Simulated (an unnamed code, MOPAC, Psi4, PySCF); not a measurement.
Species: bis(ethenyl)borinic acid, C4H7BO, charge 0, multiplicity 1. SMILES: C=CB(O)C=C
Coordinates optimised at B3LYP-D3(BJ)/def2-TZVP (unnamed code):
```xyz
13

C      2.5346    -0.3157    -0.0898
C      1.3031    -0.8205     0.0139
B      0.0180     0.0561     0.0729
O      0.1773     1.4135     0.0237
C     -1.4010    -0.5974     0.1721
C     -2.5428     0.0124    -0.1508
H      3.4202    -0.9404    -0.1343
H      2.6957     0.7557    -0.1338
H      1.2014    -1.9029     0.0539
H     -0.6462     1.9041     0.1098
H     -1.4667    -1.6380     0.4833
H     -3.5074    -0.4801    -0.1001
H     -2.5683     1.0397    -0.5058
```
Charge 0, spin multiplicity 1.

Property: vertical ionisation energy to the doublet, in eV. Terms: UHF or UKS for open shells; 6-31G* and kin with 6d, 5d where marked; PM7 with its own dispersion and hydrogen-bond terms; non-relativistic; no spin-orbit coupling; no dispersion term unless named; each state is the SCF solution reached for its charge and spin. Ab initio and DFT rows: single points at B3LYP-D3(BJ) geometries (unnamed code). Semi-empirical rows: differences of heats of formation at the shared geometry for vertical values. The Hartree-Fock reference of C=CB(O)C=C is unstable towards a lower, spin-broken solution.

```json
[
 {"level": "PM6", "program": "MOPAC", "vertical ionisation energy to the doublet (eV)": "9.88"},
 {"level": "PM7", "program": "MOPAC", "vertical ionisation energy to the doublet (eV)": "9.87"},
 {"level": "MNDO", "program": "MOPAC", "vertical ionisation energy to the doublet (eV)": "9.53"},
 {"level": "HF/6-31G*", "program": "unnamed code", "vertical ionisation energy to the doublet (eV)": "8.41"},
 {"level": "B3LYP/6-31G*", "program": "unnamed code", "vertical ionisation energy to the doublet (eV)": "9.36"},
 {"level": "M06-2X/6-31G* (5d)", "program": "PySCF", "vertical ionisation energy to the doublet (eV)": "9.76"},
 {"level": "wB97X-D/6-31G*", "program": "Psi4", "vertical ionisation energy to the doublet (eV)": "10.56"},
 {"level": "B3LYP/def2-TZVPD", "program": "unnamed code", "vertical ionisation energy to the doublet (eV)": "9.64"}
]
```

No value to compare with is used here. The 7 habitual levels span 8.41 (HF/6-31G*) to 10.56 eV (wB97X-D/6-31G*); B3LYP/def2-TZVPD gives 9.64.

The levels are drawn from those run, B3LYP/6-31G* more often than the rest, none by its result; left out are runs that failed, that the program found above a lower state of the same kind, or whose <S^2> lies over 0.5 above the pure value.
